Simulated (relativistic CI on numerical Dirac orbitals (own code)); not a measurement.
**Slater and spin-orbit integrals, Cn⁸⁹⁺**

Calculated at this level of theory: Dirac-Coulomb-Breit CI, separate exchange-only KLI orbitals for each configuration, model QED, unscaled Slater integrals (own radial code, finite nucleus).

Slater integrals F^k, G^k are unscaled and averaged over j, outside the closed core [Ne]; ζ comes from projecting the Hamiltonian with its Breit term on Σ l·s of the shell.

- 3s2 3p6 3d5: F^2(3d,3d) = 999090, F^4(3d,3d) = 644990, ζ(3d) = 1.6093e+06 cm⁻¹; <r>(3d) = 0.1019, <r^2>(3d) = 0.01205 (bohr units).
- 3s2 3p5 3d6: ζ(3p) = 1.5204e+07, F^2(3d,3d) = 998550, F^4(3d,3d) = 644610, F^2(3p,3d) = 878300, G^1(3p,3d) = 940790, G^3(3p,3d) = 621960, ζ(3d) = 1.6029e+06 cm⁻¹; <r>(3p) = 0.1093, <r^2>(3p) = 0.01409, <r>(3d) = 0.102, <r^2>(3d) = 0.01206 (bohr units).
- 3s2 3p4 3d7: F^2(3p,3p) = 853780, ζ(3p) = 1.5206e+07, F^2(3d,3d) = 997970, F^4(3d,3d) = 644210, F^2(3p,3d) = 878070, G^1(3p,3d) = 940890, G^3(3p,3d) = 621920, ζ(3d) = 1.5966e+06 cm⁻¹; <r>(3p) = 0.1093, <r^2>(3p) = 0.01409, <r>(3d) = 0.102, <r^2>(3d) = 0.01207 (bohr units).

Problem. Give the Racah parameters of the d shell in 3s2 3p6 3d5.

Solution. B = F²/49 − 5F⁴/441 = 13077 cm⁻¹ and C = 35F⁴/441 = 51189 cm⁻¹.

Averages of the first 10 configurations, taken without configuration mixing, which lowers the lowest level and can move excited configurations by several eV; other configurations of the list can lie among them:

```json
{"Configuration": "3s2 3p6 3d5", "Parity": "even", "States": "252", "Average energy above the lowest level (eV)": "1006.4"}
{"Configuration": "3s2 3p5 3d6", "Parity": "odd", "States": "1260", "Average energy above the lowest level (eV)": "2823.8"}
{"Configuration": "3s2 3p4 3d7", "Parity": "even", "States": "1800", "Average energy above the lowest level (eV)": "4655.6"}
{"Configuration": "3s 3p6 3d6", "Parity": "even", "States": "420", "Average energy above the lowest level (eV)": "5157.5"}
{"Configuration": "3p6 3d7", "Parity": "even", "States": "120", "Average energy above the lowest level (eV)": "9328.8"}
{"Configuration": "3s 3p5 3d7", "Parity": "odd", "States": "1440", "Average energy above the lowest level (eV)": "6972.0"}
{"Configuration": "3s2 3p6 3d4 4s", "Parity": "even", "States": "420", "Average energy above the lowest level (eV)": "5555.6"}
{"Configuration": "3s2 3p6 3d4 4p", "Parity": "odd", "States": "1260", "Average energy above the lowest level (eV)": "6452.3"}
{"Configuration": "3s2 3p4 3d6 4s", "Parity": "even", "States": "6300", "Average energy above the lowest level (eV)": "9176.9"}
{"Configuration": "3s2 3p5 3d5 4s", "Parity": "odd", "States": "3024", "Average energy above the lowest level (eV)": "7359.0"}
```

Time and hardware: the calculation behind this took 1.8 s of wall time on one thread (processor not recorded).
